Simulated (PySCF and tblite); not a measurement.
C₁₂H₁₀N₂, numbered as in [cH:1]1[cH:2][cH:3][c:4](/[N:5]=[N:6]/[c:7]2[cH:8][cH:9][cH:10][cH:11][cH:12]2)[cH:13][cH:14]1.

The ensemble was built from 90 distance-geometry starts (ETKDG, MMFF94s, GFN2-xTB) and rests on GFN2-xTB geometries. Energies: PBE0-D3(BJ)/def2-SVP, with GFN2-xTB thermal terms (modes under about 100 cm⁻¹ blended into free rotors). Symmetry numbers and mirror images are counted. Conformers within 3 kcal/mol (GFN2-xTB free energy) were kept, 8 at most. GIAO shieldings: WP04/6-31G*. Shifts are against NH3 (¹⁵N) at the same level. Run with PySCF (density fitting) and tblite.

Torsions listed: C3–C4–N5–N6, N5–N6–C7–C8. Of a mirror pair one member is shown.

```csv
conformer,shape,symmetry,E(GFN2) kcal/mol,E(DFT) kcal/mol
1,"-21°, 18°",Ci,0.15,0.00
2,"25°, -159°",C2 (pair),0.00,0.66
```

Task: How much do the weights at 298.15 K and the averaged shift of N5/N6 depend on how the conformers are weighted?

Result: 
```
                                                              weighting  1 (%)  2 (%)  δ (ppm)  rms dipole (D)
DFT energy with thermal terms, symmetry and mirror images (full scheme)     81     19    520.9            0.13
                             DFT energy with symmetry and mirror images     75     25    521.2            0.14
                                                        bare DFT energy     75     25    521.2            0.14
                        GFN2-xTB energy with symmetry and mirror images     44     56    522.8            0.21
                                                   GFN2-xTB free energy     52     48    522.4            0.20
                                                leading conformer alone    100      0    519.9            0.03
                                                          equal weights     50     50    522.5            0.20
                         full scheme, search stopped after three starts      0    100    525.0            0.28
```

The largest departure from the full scheme, 4.1 ppm, comes with: full scheme, search stopped after three starts.

Unscaled ¹⁵N shifts at such levels can be off by tens of ppm; differences between conformers or isomers are more reliable.


¹⁵N shifts are against a computed isolated NH3 molecule, about 20 ppm from the liquid.

The calculation behind this (24 atoms in its input) took 3 min of wall time on one thread of Arm Neoverse V2. The host was shared, so the time is rough.
